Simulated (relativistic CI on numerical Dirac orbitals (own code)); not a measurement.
# What each ingredient does to the levels of Lv¹⁰²⁺

Base calculation: Dirac-Coulomb-Breit CI, orbitals from a KLI potential per configuration, QED by a radiative potential, unscaled Slater integrals.

Configuration list (outside the closed core [Ne]): 3s2 3p2, 3s2 3p 3d, 3s 3p3, 3s2 3d2, 3p4, 3s 3p2 3d, 3p2 3d2, 3s 3p 3d2, 3p3 3d, 3s2 3d 4s, 3s2 3p 4s, 3s2 3d 4p, 3s2 3p 4p, 3s 3p 3d 4s, 3s2 3p 4d, 3s2 3p 4f. Levels of other configurations are missing.

Variants: (1) P86 correlation estimate; (2) Breit term removed. Shifts of the energy above 3s2 3p2 3P_0, in eV, for the lowest level and the first level of each name with at least 55 % of one term (blank where a level changes its place among those of its configuration and J or its character, or is not in the variant):

| Level | Base | Δ(1) | Δ(2) |
| --- | --- | --- | --- |
| 3s2 3p2 3P_0 | 0.00 | 0.00 | 0.00 |
| 3s2 3p2 3P_1 | 3673.52 | 0.00 | +37.29 |
| 3s2 3p2 1D_2 | 3686.15 | 0.00 | +39.60 |
| 3s2 3p 3d 3F°_2 | 4059.00 | +0.14 | +43.97 |
| 3s2 3p2 3P_2 | 7381.68 | 0.00 | +73.45 |
| 3s2 3p2 1S_0 | 7418.23 | 0.00 | +70.60 |
| 3s 3p3 3D°_3 | 7693.56 | +0.06 | +54.41 |
| 3s 3p3 3P°_0 | 7707.98 | +0.07 | +49.94 |
| 3s2 3p 3d 3P°_0 | 7830.35 | +0.12 | +70.78 |
| 3s 3p2 3d 5D_0 | 8033.56 | +0.19 | +48.24 |
| 3s2 3p 3d 3F°_4 | 8403.75 | +0.14 | +90.72 |
| 3s2 3p 3d 3D°_3 | 8455.32 | +0.14 | +89.11 |
| 3s2 3p 3d 1P°_1 | 8477.23 | +0.14 | +86.03 |
| 3s 3p2 3d 3G_5 | 8711.10 | +0.20 | +72.05 |

At this charge energies of transitions that change n are usually good to better than 1 %, and those within a shell (Δn = 0) to a few per cent.

Ionisation energy from the two ground configurations alone: base 21397.7 eV; Breit term removed 21463.5 eV.

LS names give the leading component of a level, which can be under half, so a name can repeat, a term be missing and a line seem to break the LS rules.

Cost: 3 timed runs behind this took 0.28 to 0.54 s of wall time each, on one thread (processor not recorded).
